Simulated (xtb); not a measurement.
Yb (SMILES [Yb]), a lone atom. GFN2-xTB gives Yb three valence electrons and keeps the 4f shell in the core. Here two electrons fill the s level and one is spread evenly over the five d orbitals, so this is not the true closed-shell singlet ground state (4f14 6s2).

Here is a job for xtb.
```
$ xtb coord --gfn 2 --json

# file coord
$coord
      0.0000000000       0.0000000000       0.0000000000  yb
$end
```

Task: Predict the total energy from GFN2-xTB (xtb).

Result: -0.8258 Eh
